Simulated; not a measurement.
Input (LC-wPBE/def2-TZVPD):

Input:
```yaml
crystal:
  periodic: [false, false, false]
  atoms:
    - {symbol: Mn, position_ang: [-0.00000000, -0.00000000, -0.39540770]}
    - {symbol: O, position_ang: [0.00000000, 0.00000000, 1.23564905]}
basis:
  gaussian:
    orbitals: def2-TZVPD
hamiltonian:
  xc: {name: LC-wPBE}
magnetization: {spin_polarized: true, initial_magnetization: 5}
output: {forces: true}
```

Output:

```
WARN dft: RAYON_NUM_THREADS=1 ignored (pool sized by the plan → 1); use --threads N
Functional definition: LC-wPBE
integrals: 0.03 GiB planned
638 factors; their error is unknown
integrals: 0.06 GiB planned
184 factors; integrals over basis functions are off by at most 7.1e-5 eV
mean field: 0.29 GiB planned
mean field evaluation 1: about -33355.0375 eV, gradient 4.1e1 eV
mean field evaluation 2: about -33343.4151 eV, gradient 7.0e1 eV
mean field evaluation 4: about -33360.4712 eV, gradient 2.8e0 eV
mean field evaluation 8: about -33360.5779 eV, gradient 1.9e-1 eV
mean field evaluation 16: about -33360.5663 eV, gradient 4.5e-3 eV
mean field -33360.56625579 eV, -1225.9781972963 hartree, gradient 5.1e-5 eV, S^2 8.803542; 0 other end points of the search recorded, 0 dependent functions left out
the calculation of the forces begins
reference -33360.56625580 eV, -1225.9781972966 hartree; 19, 14 occupied and 69, 74 virtual orbitals, 638 factors
Total energy: -33360.56625580 eV, -1225.9781972966 hartree
Atom 0 at    -0.000000    -0.000000    -0.395408 Å, force     0.000000    -0.000000     1.084800 eV/Å
Atom 1 at     0.000000     0.000000     1.235649 Å, force    -0.000000     0.000000    -1.084800 eV/Å
Dipole moment:    -0.000000    -0.000000    -1.174989 e Å
```
